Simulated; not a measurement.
Input (MP2/def2-TZVP):

Input:
```yaml
crystal:
  periodic: [false, false, false]
  atoms:
    - {symbol: W, position_ang: [0.00000000, 0.00000000, 0.00000000]}
    - {symbol: F, position_ang: [0.00000000, 0.00000000, 1.83133360]}
    - {symbol: F, position_ang: [-0.00000000, -0.00000000, -1.83133360]}
basis:
  gaussian:
    orbitals: def2-TZVP
magnetization: {spin_polarized: true, initial_magnetization: 2}
correlation: {method: mp2, electrons: outside_noble_gas}
relax: {f_tol: 0.003, max_steps: 100}
```

End of the output:

```
848 factors; integrals over basis functions are off by at most 3.9e-4 eV
mean field: 0.28 GiB planned
mean field -7222.22096803 eV, -265.4117251781 hartree, gradient 1.6e-6 eV, S^2 2.031763; 0 other end points of the search recorded, 0 dependent functions left out
6 core orbitals not correlated
reference -7222.22096803 eV, -265.4117251781 hartree; 11, 9 occupied and 85, 87 virtual orbitals, 848 factors
densities: 0.30 GiB planned
second order -17.33158848 eV of doubles, -0.00000000 eV of singles
the calculation of the forces begins
relax step   2: F+E_penalty+E_count = -7239.55255651 eV  Δ(F+E_penalty+E_count) = -9.154e-5 eV  max|allowed force component| = 1.971e-3 eV/Å  Δτ_max = 0.0015 Å  (50 SCF iters, accepted)
these checks for a lower state are left out or cut short: cluster_reference
integrals: 0.06 GiB planned
848 factors; integrals over basis functions are off by at most 3.9e-4 eV
mean field: 0.28 GiB planned
mean field evaluation 192: about -7221.7351 eV, gradient 1.2e-6 eV
mean field evaluation 224: about -7222.0185 eV, gradient 1.9e0 eV
mean field evaluation 256: about -7221.8251 eV, gradient 4.1e0 eV
mean field evaluation 288: about -7220.2652 eV, gradient 2.2e0 eV
mean field evaluation 320: about -7221.6214 eV, gradient 1.4e-6 eV
mean field -7222.22096803 eV, -265.4117251781 hartree, gradient 1.6e-6 eV, S^2 2.031763; 17 other end points of the search recorded, 0 dependent functions left out
6 core orbitals not correlated
reference -7222.22096803 eV, -265.4117251781 hartree; 11, 9 occupied and 85, 87 virtual orbitals, 848 factors
densities: 0.30 GiB planned
second order -17.33158848 eV of doubles, -0.00000000 eV of singles
the calculation of the forces begins
Total energy: -7239.55255651 eV, -266.0486493069 hartree
Atom 0 at    -0.000000    -0.000000     0.000000 Å, force    -0.000000    -0.000000    -0.000000 eV/Å
Atom 1 at     0.000000     0.000000     1.829828 Å, force     0.000000     0.000000    -0.001971 eV/Å
Atom 2 at     0.000000     0.000000    -1.829828 Å, force     0.000000     0.000000     0.001971 eV/Å
Dipole moment:    -0.000000     0.000000     0.000000 e Å
Checks for a lower state left out: cluster_reference
```

The spin state was set by rule; other spins were not relaxed.
